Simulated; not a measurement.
The numbers below are computed, except where a source is named.
Pu1.5+, 92.5 electrons, occupied as [Rn] 5f4.5 7s1 7p1 (fractional occupations, a model configuration). Level of theory: Dirac Kohn-Sham, PBEsol, spin-unpolarised, spherical densities, finite nucleus; open shells are shared between the two j in proportion to 2j + 1; Fermi nuclear charge, rms radius 5.8948 fm (a radial shooting solver on a logarithmic mesh with Libxc functionals).

Unscreened Slater integrals over Kohn-Sham orbitals (cm^-1). Large and small components are both included.

integral,value
"F0(7p3/2,7p3/2)",44617
"F2(7p3/2,7p3/2)",24874
"F0(7p3/2,7p1/2)",46917
"G2(7p3/2,7p1/2)",24772
"F0(7p3/2,7s1/2)",49679
"G1(7p3/2,7s1/2)",26731
"F0(7p3/2,5f7/2)",57023
"F2(7p3/2,5f7/2)",10777
"G2(7p3/2,5f7/2)",2851.5
"G4(7p3/2,5f7/2)",2584.3
"F0(7p1/2,7p1/2)",49861
"F0(7p1/2,7s1/2)",53541
"G1(7p1/2,7s1/2)",35324
"F0(7p1/2,5f7/2)",63139
"G4(7p1/2,5f7/2)",3242.9
"F0(7s1/2,7s1/2)",58671
"F0(7s1/2,5f7/2)",73288
"G3(7s1/2,5f7/2)",5110.4
"F0(5f7/2,5f7/2)",154560
"F2(5f7/2,5f7/2)",76451
"F4(5f7/2,5f7/2)",49682
"F6(5f7/2,5f7/2)",36375

Timing: the run behind this took 0.29 s of wall time on one thread (processor not recorded).
